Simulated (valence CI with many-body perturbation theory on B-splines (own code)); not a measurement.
Rf91+: calculated level list

Level of theory: relativistic CI+MBPT: three valence electrons over a frozen Dirac-Fock core [Ne], radial functions for each j: 11 s, 11 p, 9 d, 7 f, 5 g, 2 h, 1 i, with the one-electron correlation potential Σ1, the two-electron term Σ2, the three-electron term Σ3, Breit, model QED; selected CI, second order for the rest (own B-spline code, finite nucleus).

The last digits are not significant, and no measured levels were compared; by estimate large intervals hold to a few tenths of a per cent, small ones and those within an open d or f shell to about a per cent.

Levels 1 to 45 of 70, with energies above the lowest level, (3s^2 3p1/2) J=1/2. "Leading %" is the weight of the configuration and term that name the level; weights of strongly mixed levels are sums over their largest components and can fall short. In the jj column 3d3/2^4 stands for four electrons in 3d with j = 3/2. Lifetimes count E1, E2, E3, M1 and M2 decay at the calculated energies, and are blank where another channel may lead or the interval is too uncertain; long ones can be off by a factor of two.

```
No.  Configuration  Term    J  E (eV)  Leading %      g  Lifetime                Leading jj
  1         3s2 3p   2P°  1/2     0.0        100  0.622                  3s^2 3p1/2 (100 %)
  2         3s 3p2    4P  1/2   299.8         47  1.995   10.0 ps        3s 3p1/2^2 (100 %)
  3         3s2 3p   2P°  3/2  2002.0         99  1.304   14.5 ps         3s^2 3p3/2 (99 %)
  4         3s 3p2    4P  3/2  2249.8         85  1.571   1.90 ps     3s 3p1/2 3p3/2 (98 %)
  5         3s 3p2    2D  5/2  2279.3         65  1.304   23.2 ps    3s 3p1/2 3p3/2 (100 %)
  6         3s2 3d    2D  3/2  2300.8         35  0.959    116 fs     3s 3p1/2 3p3/2 (65 %)
  7         3s 3p2    2P  1/2  2326.4         68  1.296   12.2 fs    3s 3p1/2 3p3/2 (100 %)
  8         3s2 3d    2D  3/2  2376.0         63  0.843   8.39 fs         3s^2 3d3/2 (63 %)
  9       3s 3p 3d   4F°  3/2  2571.5         66  0.584   8.53 ps     3s 3p1/2 3d3/2 (93 %)
 10       3s 3p 3d   2F°  5/2  2603.4         38  0.986   13.5 ps    3s 3p1/2 3d3/2 (100 %)
 11            3p3   2P°  3/2  2606.9         31  1.162    200 fs      3p1/2^2 3p3/2 (62 %)
 12       3s 3p 3d   4D°  1/2  2649.5         52  0.413   16.2 fs    3s 3p1/2 3d3/2 (100 %)
 13       3s 3p 3d   4D°  3/2  2672.9         21  1.249   8.57 fs     3s 3p1/2 3d3/2 (70 %)
 14         3s2 3d    2D  5/2  2741.7         99  1.174    523 fs         3s^2 3d5/2 (99 %)
 15         3p2 3d    2D  3/2  2931.2         43  0.767   2.84 ps      3p1/2^2 3d3/2 (99 %)
 16       3s 3p 3d   4P°  5/2  2995.3         38  1.337    539 fs    3s 3p1/2 3d5/2 (100 %)
 17       3s 3p 3d   2F°  7/2  3020.3         41  1.210    613 fs    3s 3p1/2 3d5/2 (100 %)
 18       3s 3p 3d   2F°  5/2  3036.5         49  1.019    565 fs    3s 3p1/2 3d5/2 (100 %)
 19       3s 3p 3d   2P°  3/2  3040.5         39  1.113    281 fs     3s 3p1/2 3d5/2 (99 %)
 20         3p2 3d    2D  5/2  3350.1         37  1.174    536 fs      3p1/2^2 3d5/2 (99 %)
 21         3s 3p2    4P  5/2  4268.8         65  1.430   50.5 fs        3s 3p3/2^2 (100 %)
 22         3s 3p2    2S  1/2  4328.0         67  1.942   16.6 fs        3s 3p3/2^2 (100 %)
 23         3s 3p2    2P  3/2  4339.0         57  1.174   8.21 fs        3s 3p3/2^2 (100 %)
 24            3p3   2D°  5/2  4575.1         42  1.191   45.1 fs     3s 3p3/2 3d3/2 (58 %)
 25            3p3   4S°  3/2  4592.8         33  1.402   19.2 fs      3p1/2 3p3/2^2 (60 %)
 26       3s 3p 3d   4P°  1/2  4607.6         78  2.124   20.6 fs     3s 3p3/2 3d3/2 (93 %)
 27       3s 3p 3d   4D°  3/2  4611.5         32  1.228   9.83 fs     3s 3p3/2 3d3/2 (70 %)
 28       3s 3p 3d   2F°  7/2  4618.4         48  1.181   22.2 fs     3s 3p3/2 3d3/2 (99 %)
 29            3p3   2P°  1/2  4622.3         63  0.614   15.5 fs      3p1/2 3p3/2^2 (63 %)
 30            3p3   2D°  5/2  4627.4         35  1.106   10.5 fs     3s 3p3/2 3d3/2 (64 %)
 31       3s 3p 3d   2D°  3/2  4668.9         53  1.012   7.23 fs     3s 3p3/2 3d3/2 (90 %)
 32       3s 3p 3d   2F°  5/2  4685.4         48  1.001   5.97 fs     3s 3p3/2 3d3/2 (78 %)
 33       3s 3p 3d   2P°  1/2  4699.9         48  0.613   5.62 fs     3s 3p3/2 3d3/2 (71 %)
 34         3p2 3d    2F  5/2  4885.2         43  0.943   36.4 fs  3p1/2 3p3/2 3d3/2 (86 %)
 35         3p2 3d    4F  3/2  4900.5         40  0.856   20.3 fs  3p1/2 3p3/2 3d3/2 (96 %)
 36         3p2 3d    4D  1/2  4906.1         80  0.163   16.2 fs  3p1/2 3p3/2 3d3/2 (99 %)
 37         3p2 3d    2G  7/2  4913.8         58  0.985   17.9 fs  3p1/2 3p3/2 3d3/2 (99 %)
 38         3s 3d2    4F  3/2  4940.5         38  0.804   11.4 fs         3s 3d3/2^2 (57 %)
 39         3p2 3d    4F  5/2  4946.5         25  1.074   12.8 fs  3p1/2 3p3/2 3d3/2 (72 %)
 40         3p2 3d    2P  1/2  4953.2         25  1.717   17.2 fs  3p1/2 3p3/2 3d3/2 (71 %)
 41       3s 3p 3d   4F°  9/2  4965.9        100  1.304   26.1 ps    3s 3p3/2 3d5/2 (100 %)
 42         3s 3d2    4F  3/2  4978.7         31  0.870   7.38 fs  3p1/2 3p3/2 3d3/2 (60 %)
 43       3s 3p 3d   2D°  5/2  4999.8         44  1.329   80.5 fs    3s 3p3/2 3d5/2 (100 %)
 44         3s 3d2    4F  5/2  5000.1         23  1.052   6.20 fs         3s 3d3/2^2 (58 %)
 45       3s 3p 3d   4D°  7/2  5010.9         49  1.265    252 fs     3s 3p3/2 3d5/2 (99 %)
```

The ionisation energy to 3s2 1S_0 of the next ion comes out as 15985 eV (NIST: 16000 ± 300 eV (theoretical)). All 70 levels together are meant to be complete up to 5561.9 eV.

Time and hardware: the run behind this took 98 s (wall time) on one thread of Arm Neoverse V1. The host was shared with other jobs.
